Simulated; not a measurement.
CH4BFSe (`C[Se]BF`). Charge 0, multiplicity 1.

```xyz
8

C    -0.7911   -0.2998    1.0077
Se   -0.6874    1.0023   -0.4410
B     0.9482    0.4001   -1.2508
F     1.4097    1.0318   -2.3167
H     0.0729   -0.9591    0.9557
H    -0.7980    0.2330    1.9559
H    -1.7075   -0.8749    0.8963
H     1.5531   -0.5334   -0.8071
```

Q: What are the harmonic wavenumbers in cm⁻¹ at PBE0-D4/def2-TZVP (finite differences of forces, unscaled)? (Estimate.)

A: The calculation gave: 75, 179, 186, 336, 615, 694, 802, 928, 933, 1085, 1305, 1314, 1459, 1473, 2617, 3083, 3186, 3188.

Q: Is this a minimum?

A: Yes, all 18 modes are real.

Q: Give the ideal-gas thermochemistry at 298.15 K and 1 bar (rigid rotor, harmonic oscillator; point group Cs, symmetry number 1).

A: Zero-point energy 140.3 kJ/mol; H(298) − E = 157.7 kJ/mol; entropy 324.1 J/(mol·K), of which translation 169.1, rotation 108.2, vibration 46.8; G(298) − E = 61.0 kJ/mol. Modes under 100 cm⁻¹ are hindered rotations or soft bends, so the harmonic entropy is rough.

Q: And at 400, 500, 600, 800 and 1000 K?

A: 
```tsv
T (K)	H − E (kJ/mol)	S (J/mol/K)	G − E (kJ/mol)
400	166.7	350.0	26.7
500	176.9	372.7	-9.5
600	188.1	393.1	-47.8
800	213.1	429.0	-130.1
1000	240.7	459.7	-219.0
```

Wall times of runs on this molecule (8 atoms): PBE0-D4/def2-TZVP relaxation, 22 s; PBE0-D4/def2-TZVP vibrational analysis, 93 s. They ran on 2 threads (processor not recorded). The program was a development build.
